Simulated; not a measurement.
The numbers below are computed, except where a source is named.
How relativity changes the ionisation of neutral protactinium ([Rn] 5f2 6d1 7s2) to Pa+ ([Rn] 5f2 7s2). Spin-unpolarised spherical Kohn-Sham, PBEsol, point nucleus unless stated (finite: rms radius 5.6995 fm), a radial shooting solver on a logarithmic mesh with Libxc functionals. A level marked "c x" has the speed of light scaled by that factor and shares open shells by 2j + 1; other Dirac levels either fill j = l - 1/2 first or share by 2j + 1.

[
 {"level": "non-rel.", "E(Pa) (hartree)": "-25006.0112", "E(Pa+) (hartree)": "-25005.7537", "IE (eV)": "7.009", "HOMO": "7s", "<r> HOMO (bohr)": "4.717"},
 {"level": "scalar-rel.", "E(Pa) (hartree)": "-27199.2161", "E(Pa+) (hartree)": "-27199.0171", "IE (eV)": "5.414", "HOMO": "5f", "<r> HOMO (bohr)": "1.615"},
 {"level": "scalar-rel., finite nucleus", "E(Pa) (hartree)": "-27183.9099", "E(Pa+) (hartree)": "-27183.7107", "IE (eV)": "5.420", "HOMO": "5f", "<r> HOMO (bohr)": "1.614"},
 {"level": "Dirac, 2j+1 shares", "E(Pa) (hartree)": "-27295.2443", "E(Pa+) (hartree)": "-27295.0452", "IE (eV)": "5.417", "HOMO": "5f7/2", "<r> HOMO (bohr)": "1.659"},
 {"level": "Dirac, low j first", "E(Pa) (hartree)": "-27295.2835", "E(Pa+) (hartree)": "-27295.0754", "IE (eV)": "5.664", "HOMO": "5f5/2", "<r> HOMO (bohr)": "1.605"},
 {"level": "Dirac, 2j+1 shares, finite nucleus", "E(Pa) (hartree)": "-27279.6492", "E(Pa+) (hartree)": "-27279.4499", "IE (eV)": "5.423", "HOMO": "5f7/2", "<r> HOMO (bohr)": "1.658"},
 {"level": "Dirac, c x 2", "E(Pa) (hartree)": "-25476.7499", "E(Pa+) (hartree)": "-25476.5070", "IE (eV)": "6.611", "HOMO": "6d5/2", "<r> HOMO (bohr)": "3.105"},
 {"level": "Dirac, c x 5", "E(Pa) (hartree)": "-25078.0466", "E(Pa+) (hartree)": "-25077.7914", "IE (eV)": "6.945", "HOMO": "7s1/2", "<r> HOMO (bohr)": "4.697"}
]

NIST Atomic Spectra Database: 5.9 eV (semi-empirical). The relativistic part of the total energy of Pa is -2274 hartree (Dirac, 2j+1 shares, finite nucleus), 9.1 % of the non-relativistic value. Spin polarisation and multiplet splitting of open shells are left out at every level.

Beside tabulated values, note that relativity, absent from the non-relativistic runs, is large for the heavy elements, and spin-unpolarised runs miss the spin-polarisation part of the exchange energy of open shells, and scalar-relativistic runs lack spin-orbit coupling.

Cost: 16 timed runs behind this took 0.17 to 0.39 s of wall time each (median 0.28 s), on one thread (processor not recorded).
